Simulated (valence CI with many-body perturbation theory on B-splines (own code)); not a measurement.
## Hs37+: magnetic and hyperfine properties of the levels

Calculated by valence CI with perturbative core correlation (CI+MBPT): three valence electrons over a frozen Dirac-Fock core [Xe] 4f14, a basis of 9 s, 9 p, 10 d, 8 f, 5 g, 3 h, 1 i functions for each j, with the one-electron correlation potential Σ1 (screened to all orders), the two-electron term Σ2, the three-electron term Σ3, Breit, model QED; selected single and double excitations, second order for the rest (own B-spline code, finite nucleus).

The last digits are not significant, and no measured levels were compared; by estimate large intervals hold to a few tenths of a per cent, small ones and those within an open d or f shell to about a per cent. Only levels of the ground parity were solved; by the run's estimate the other parity begins above the list, which can be wrong where configurations are misplaced.

A/g_I is the dipole constant over the nuclear g factor μ/I (μ in nuclear magnetons, uniformly magnetised nucleus), B/Q the quadrupole constant per barn. Both hold the static response of the core; the bare values leave it out. Large factors of s and p1/2 electrons are usually good to 5 to 10 %; those of open d and f shells near neutrality can be off by tens of per cent, and small factors of p3/2, d and f electrons come from cancelling terms and can be off by a factor of two or in sign, in half-filled shells by more. B is blank for J = 1/2, where it vanishes, and for nearly pure S terms. Energies count from the lowest level.

Levels are named by their leading jj configuration (3d3/2^4 stands for four electrons in 3d with j = 3/2), which in mixed levels can hold well under half, so a name can repeat and another be missing. Letters in brackets count levels of one name in rising energy.

| Level | E (cm⁻¹) | g | A/g_I (MHz) | A/g_I bare | B/Q (MHz/b) | B/Q bare |
| --- | --- | --- | --- | --- | --- | --- |
| (5d3/2^3) J=3/2 | 0 | 0.750 | 33300 | 32400 | -26800 | -24900 |
| (5d3/2^2 5d5/2) J=5/2 [a] | 238920 | 1.063 | 16500 | 17900 | -14800 | -13900 |
| (5d3/2^2 5d5/2) J=3/2 | 251760 | 1.164 | 11800 | 14200 | -3290 | -2990 |
| (5d3/2^2 5d5/2) J=9/2 | 265270 | 1.031 | 19100 | 20600 | 26200 | 23300 |
| (5d3/2^2 5d5/2) J=1/2 | 265400 | 1.792 | -23100 | -16300 |  |  |
| (5d3/2^2 5d5/2) J=7/2 | 265530 | 1.037 | 18500 | 19900 | 10500 | 9290 |
| (5d3/2^2 5d5/2) J=5/2 [b] | 322630 | 1.217 | 9070 | 11900 | 42900 | 39000 |
| (5d3/2 5d5/2^2) J=7/2 [a] | 499660 | 1.139 | 11900 | 13800 | -5780 | -5500 |
| (5d3/2 5d5/2^2) J=9/2 | 513030 | 1.135 | 13000 | 15000 | 4760 | 3780 |
| (5d3/2 5d5/2^2) J=3/2 [a] | 522200 | 1.106 | 15200 | 17300 | -23700 | -21600 |
| (5d3/2 5d5/2^2) J=1/2 | 529470 | 1.537 | -12800 | -8630 |  |  |
| (5d3/2 5d5/2^2) J=5/2 [a] | 530510 | 1.331 | 219 | 3260 | 26800 | 24400 |
| (5d3/2 5d5/2^2) J=11/2 | 536240 | 1.087 | 15500 | 17200 | 50600 | 46300 |
| (5d3/2 5d5/2^2) J=5/2 [b] | 555200 | 1.080 | 16900 | 18800 | -9780 | -8940 |
| (5d3/2 5d5/2^2) J=7/2 [b] | 555310 | 1.083 | 16200 | 18000 | 11100 | 10600 |
| (5d3/2 5d5/2^2) J=3/2 [b] | 604020 | 0.860 | 29700 | 30000 | 34200 | 31400 |
| (5d5/2^3) J=9/2 | 773530 | 1.177 | 9620 | 11700 | 2070 | 1950 |
| (5d5/2^3) J=3/2 | 803420 | 1.167 | 9910 | 11900 | 865 | 805 |
| (5d5/2^3) J=5/2 | 828270 | 1.178 | 9610 | 11700 | 1850 | 1740 |

Timing: the calculation behind this needed 56 s of wall time on one thread of Intel Xeon 6975P-C (Granite Rapids). The host was shared with other jobs, which can slow a run.
